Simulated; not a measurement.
`O[SiH2]C(F)Br` and `FC([SiH3])Br` differ in one atom or group.

PBE0-D4/def2-TZVP geometries, multiplicity 1. Each molecule was computed in one conformer, which needn't be the lowest.

Scalar relativity is left out up to krypton.

```
                                          property  `O[SiH2]C(F)Br`
                HOMO energy (PBE0/def2-TZVPP) / eV            -7.94
             HOMO–LUMO gap (B3LYP/def2-TZVPP) / eV             6.92
size of the dipole moment (ωB97M-V/def2-TZVPP) / D             1.49
             HOMO energy (ωB97M-V/def2-TZVPP) / eV           -10.18
               LUMO energy (B3LYP/def2-TZVPP) / eV            -0.80
                 HOMO energy (PBE/def2-TZVPP) / eV            -6.62
```

Task: What does the change do to each property? (Best estimate.)

Result: The calculation gave: 
```json
{"property": "HOMO energy (PBE0/def2-TZVPP) / eV", "`FC([SiH3])Br`": "-8.04", "shift": "-0.10"}
{"property": "HOMO–LUMO gap (B3LYP/def2-TZVPP) / eV", "`FC([SiH3])Br`": "6.94", "shift": "0.02"}
{"property": "size of the dipole moment (ωB97M-V/def2-TZVPP) / D", "`FC([SiH3])Br`": "1.74", "shift": "0.25"}
{"property": "HOMO energy (ωB97M-V/def2-TZVPP) / eV", "`FC([SiH3])Br`": "-10.28", "shift": "-0.10"}
{"property": "LUMO energy (B3LYP/def2-TZVPP) / eV", "`FC([SiH3])Br`": "-0.87", "shift": "-0.07"}
{"property": "HOMO energy (PBE/def2-TZVPP) / eV", "`FC([SiH3])Br`": "-6.74", "shift": "-0.12"}
```

Dipoles are sizes alone; their direction can turn.

B3LYP here is the variant with VWN-RPA as its local correlation; programs differ in this.

Spin–orbit coupling is left out; it splits and shifts lone-pair levels of the heavy atoms by tenths of an eV.

Positive LUMOs are unbound, so they and the gaps depend on the basis.

Wall times of runs on species here (8 to 9 atoms): PBE0-D4/def2-TZVPP single point (2 runs), 2.6 to 3.6 s each; wB97M-V/def2-TZVPP single point (2 runs), 9 to 13 s each; PBE0-D4/def2-TZVP relaxation (2 runs), 22 to 37 s each. They ran on 4 threads of Arm Neoverse V1. The hosts were shared, and the program was a development build.
